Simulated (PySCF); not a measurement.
Ga(H)(F)2(AsH3) (AsF2GaH4), SMILES [AsH3].[F][GaH][F] (of its parts, which are bonded in the computed structure), neutral, multiplicity 1. Atoms are numbered in the order given.

```xyz
8

Ga    -1.1119     0.3348     0.0000
H     -1.4777     1.8432     0.0000
F     -1.2530    -0.6532     1.4627
F     -1.2530    -0.6532    -1.4627
As     1.5651     0.0042     0.0000
H      2.4667     0.4308    -1.1405
H      1.9182    -1.4656     0.0000
H      2.4667     0.4308     1.1405
```

The structure is a stationary point at B3LYP-D3(BJ)/def2-SVP. The structure was generated by enumeration; whether it is a known compound was not checked.

Computed with B3LYP/def2-TZVP run with PySCF.

Symmetry labels are those of the subgroup Cs that the program uses (full group Cs).

Computed valence orbital energies around the gap with their symmetry:
```json
[
 {"orbital": "HOMO−7", "symmetry": "A'", "energy (eV)": "-11.57"},
 {"orbital": "HOMO−6", "symmetry": "A\"", "energy (eV)": "-10.95"},
 {"orbital": "HOMO−5", "symmetry": "A'", "energy (eV)": "-10.72"},
 {"orbital": "HOMO−4", "symmetry": "A'", "energy (eV)": "-10.66"},
 {"orbital": "HOMO−3", "symmetry": "A\"", "energy (eV)": "-10.02"},
 {"orbital": "HOMO−2", "symmetry": "A\"", "energy (eV)": "-9.83"},
 {"orbital": "HOMO−1", "symmetry": "A'", "energy (eV)": "-9.43"},
 {"orbital": "HOMO", "symmetry": "A'", "energy (eV)": "-8.63"},
 {"orbital": "LUMO", "symmetry": "A'", "energy (eV)": "-0.81"},
 {"orbital": "LUMO+1", "symmetry": "A'", "energy (eV)": "-0.76"},
 {"orbital": "LUMO+2", "symmetry": "A\"", "energy (eV)": "-0.65"},
 {"orbital": "LUMO+3", "symmetry": "A'", "energy (eV)": "0.31"}
]
```
